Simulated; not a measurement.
Molecule: CH$_{8}$ClNSi$_{2}$ (charge 0, singlet). 
Coordinates optimised at B3LYP-D3(BJ)/def2-TZVP:
```
N
H 1 1.0121
Si 1 1.7175 2 113.86
Si 1 1.7354 2 115.04 3 167.18
H 3 1.4760 1 107.47 2 -24.70
H 4 1.4779 1 107.34 2 -178.44
H 4 1.4823 6 109.61 1 120.16
H 4 1.4825 6 109.26 7 117.87
C 3 1.8566 5 113.03 1 124.16
H 9 1.0905 3 111.19 5 176.61
H 9 1.0911 10 107.94 3 120.83
H 9 1.0919 10 108.47 11 117.56
Cl 3 2.0880 5 105.68 1 -119.20
```
Charge 0, spin multiplicity 1.

Basis-set convergence of Hartree-Fock and CCSD correlation energies (hartree) with the program. Correlated levels leave the core frozen unless marked. Spin-orbit coupling is left out. No relativistic terms.

```tsv
basis	functions	E(HF)	E(corr, CCSD)
cc-pV(D+d)Z	137	-1134.48074	-0.72214
cc-pV(T+d)Z	289	-1134.56095	-0.89315
cc-pV(Q+d)Z	542	-1134.57891	-0.94907
```

Extrapolating the two largest sets (X = 3 and 4) as X^-3: E(corr) = (64·(-0.94907) - 27·(-0.89315))/37 = -0.9899 Eh, an estimate of the basis-set limit. The largest set recovers 95.9 % of it, the smallest 73.0 %.
